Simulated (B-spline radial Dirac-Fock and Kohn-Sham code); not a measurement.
Compton profile of Rf⁸⁹⁺

System: Rf⁸⁹⁺ in the configuration 1s2 2s2 2p6 3s2 3p3 (predicted ground configuration).

Input of the calculation (task.json; shells as n, l, electrons):

```json
{"items": [{
  "Z": 104,
  "q": 89,
  "cfg": [[1, 0, 2], [2, 0, 2], [2, 1, 6], [3, 0, 2], [3, 1, 3]],
  "A": 267,
  "rrms": 5.9532,
  "do": ["scatter"],
  "s": [0.0, 0.04, 0.05, 0.06, 0.08, 0.1, 0.12, 0.15, 0.19, 0.24, 0.3, 0.38, 0.48, 0.6, 0.75, 0.95, 1.19, 1.5, 1.88, 2.36, 2.97, 3.73, 4.69],
  "pz": [0, 0.1, 0.2, 0.3, 0.4, 0.5, 0.6, 0.8, 1.0, 1.2, 1.4, 1.6, 1.8, 2.0, 2.5, 3.0, 4.0, 5.0, 7.0, 10.0, 15.0, 20.0, 30.0, 40.0, 60.0, 100.0],
  "hv_scatter": [1000, 5000, 30000, 50000, 100000, 200000, 500000, 1000000]
}]}
```

Launch: `python xray_run.py task.json out`

Method: the impulse approximation on Dirac-Fock densities. Computed with a radial atomic solver. pz is in atomic units of momentum; subshell profiles are per electron, for a selection of subshells; open shells are spread over both j values by their weights.

```tsv
pz	J total	J 2s1/2	J 2p3/2	J 3p3/2
0	0.3001	0.0216	0.0130	0.0292
0.8	0.2995	0.0216	0.0130	0.0292
1	0.2992	0.0216	0.0130	0.0292
1.2	0.2987	0.0216	0.0130	0.0292
1.4	0.2982	0.0216	0.0130	0.0292
1.6	0.2977	0.0215	0.0130	0.0292
1.8	0.2970	0.0215	0.0130	0.0292
2	0.2963	0.0215	0.0130	0.0292
2.5	0.2942	0.0214	0.0130	0.0291
3	0.2916	0.0213	0.0130	0.0291
4	0.2853	0.0210	0.0130	0.0289
5	0.2773	0.0206	0.0130	0.0286
7	0.2576	0.0196	0.0129	0.0273
10	0.2223	0.0178	0.0128	0.0235
15	0.1646	0.0140	0.0123	0.0138
20	0.1234	0.0101	0.0112	0.00601
30	0.07855	0.00424	0.00811	0.00168
40	0.05089	0.00153	0.00500	0.00156
60	0.02154	0.000518	0.00154	0.000677
100	0.006216	0.000407	0.000155	6.76e-05
```

J(0) = 0.3001. The 3s1/2 subshell gives the largest part, 29 %.

Mean momentum ⟨p⟩ by subshell (a.u.): 1s1/2 145, 2s1/2 51.8, 2p1/2 66.1, 2p3/2 48.5, 3s1/2 26.9, 3p1/2 31.6, 3p3/2 26.5.
